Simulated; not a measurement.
Input (LC-wPBE/def2-TZVPD):

Input:
```yaml
crystal:
  periodic: [false, false, false]
  atoms:
    - {symbol: O, position_ang: [-0.00000000, -0.00000000, -1.58507744]}
    - {symbol: Te, position_ang: [0.00000000, 0.00000000, 0.24385807]}
basis:
  gaussian:
    orbitals: def2-TZVPD
hamiltonian:
  xc: {name: LC-wPBE}
magnetization: {spin_polarized: true, initial_magnetization: 2}
output: {forces: true}
```

Output:

```
Functional definition: LC-wPBE
integrals: 0.03 GiB planned
633 factors; their error is unknown
integrals: 0.06 GiB planned
206 factors; integrals over basis functions are off by at most 9.8e-5 eV
mean field: 0.33 GiB planned
mean field evaluation 1: about -9333.0488 eV, gradient 4.1e1 eV
mean field evaluation 2: about -9310.4029 eV, gradient 8.5e1 eV
mean field evaluation 4: about -9339.2736 eV, gradient 2.3e0 eV
mean field evaluation 8: about -9339.2917 eV, gradient 1.2e-1 eV
mean field evaluation 16: about -9339.2890 eV, gradient 3.0e-4 eV
mean field -9339.28896661 eV, -343.2125391255 hartree, gradient 8.1e-5 eV, S^2 2.016720; 0 other end points of the search recorded, 0 dependent functions left out
the calculation of the forces begins
reference -9339.28896662 eV, -343.2125391258 hartree; 17, 15 occupied and 82, 84 virtual orbitals, 633 factors
Total energy: -9339.28896662 eV, -343.2125391258 hartree
Atom 0 at    -0.000000    -0.000000    -1.585077 Å, force     0.000000    -0.000000     1.523107 eV/Å
Atom 1 at     0.000000     0.000000     0.243858 Å, force    -0.000000     0.000000    -1.523107 eV/Å
Dipole moment:    -0.000000     0.000000     0.697277 e Å
```
